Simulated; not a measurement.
Reactions of H4MgOSSi (`[SiH3][O][Mg][SH]`).

Computed with an electronic-structure code on PBE0-D4/def2-TZVP structures; ΔE is electronic, products minus reactants. CCSD(T)/CBS is the MP2 limit (def2-TZVPP, def2-QZVPP) plus CCSD(T) − MP2 in def2-TZVPP, frozen cores. This one scheme is used for every species. For Mg outer-core shells are correlated without core-valence functions, which leaves a few kJ/mol of doubt a bond. Scalar relativity is left out up to krypton. Each species was taken in one conformer, which may not be the lowest.

**Question.** Order these by ΔE at CCSD(T)/CBS, lowest first. (An estimate is asked.)
A. `[SiH3][O][Mg][SH]` + CH₃SH → `C[S][Mg][O][SiH3]` + H₂S
B. `[SiH3][O][Mg][SH]` → `[OH][Mg][SH]` + `[SiH2]`
C. `[SiH3][O][Mg][SH]` + `C[O][Zn][Cl]` → `C[O][Mg][O][SiH3]` + `[SH][Zn][Cl]`
D. `[SiH3][O][Mg][SH]` + H₂ → `[MgH][SH]` + silanol
E. `[SiH3][O][Mg][SH]` + HCl → `[SiH3][O][Mg][Cl]` + H₂S
F. `[SiH3][O][Mg][SH]` + silanol → `[SiH3][O][Mg][O][SiH3]` + H₂S
G. `[SiH3][O][Mg][SH]` + `C[NH][AlH][OH]` → `[OH][Mg][SH]` + `C[NH][AlH][O][SiH3]`
H. `[SiH3][O][Mg][SH]` + dimethylamine → `C[N](C)[Mg][SH]` + silanol

**Answer.** E (-15.7 kcal/mol), C (-13.4 kcal/mol), F (-6.5 kcal/mol), G (+2.3 kcal/mol), A (+4.4 kcal/mol), H (+26.8 kcal/mol), D (+34.3 kcal/mol), B (+85.7 kcal/mol).

Largest T1 diagnostic: 0.015, for `C[O][Zn][Cl]`.

Wall times of runs on species here: PBE0-D4/def2-TZVP vibrational analysis (18 runs), 0.15 s to 2.7 min each. They ran on 2 to 4 threads of various AMD EPYC, Arm Neoverse and Intel Xeon processors (where recorded), plus one NVIDIA H100 GPU for one of the runs. Some shared hosts and GPUs; development build.
